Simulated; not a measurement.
Correlation energies from several functionals, in hartree. Species: Bi3+ [Hg]; Sg6+ [Rn] 5f14; S6+ [Ne]. All-electron calculation, non-relativistic Kohn-Sham, exchange-only B88, spin-polarised, spherical densities, point nucleus. Program: a radial shooting solver on a logarithmic mesh with Libxc functionals. Every spin shell is full or empty, so the densities are truly spherical. Functionals are evaluated on that one density, not self-consistently.

functional	Bi3+	Sg6+	S6+
PW92	-8.5221	-11.163	-0.92557
VWN5	-8.5566	-11.206	-0.93028
PZ	-8.5301	-11.179	-0.92348
PBEsol	-5.6051	-7.4633	-0.47353
LYP	-4.4172	-5.6833	-0.44103
P86	-5.6282	-7.5082	-0.46770
PW91	-5.3782	-7.1855	-0.44964
AM05	-8.0379	-10.588	-0.83652
TPSS	-5.0092	-6.7092	-0.40402
Tao-Mo	-4.9026	-6.5972	-0.36446

Timing: 3 timed runs behind this took 0.22 to 0.66 s of wall time each, on one thread (processor not recorded).
